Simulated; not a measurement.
The gradient vanishes at this geometry of [CH4]+.

```xyz
5

C      0.0000     0.0000     0.0000
H     -0.3128     0.0000     1.0839
H      0.9176     0.0000    -0.6562
H     -0.3024     1.0656    -0.2138
H     -0.3024    -1.0656    -0.2138
```
Charge +1, spin multiplicity 2.

Task: A frequency calculation with PBE/def2-TZVP, unrestricted follows. What does it show?

Result: Minimum. Modes (cm⁻¹): 440, 440, 1014, 1245, 1407, 2637, 2750, 2840, 2840. At this point <S²> = 0.75.
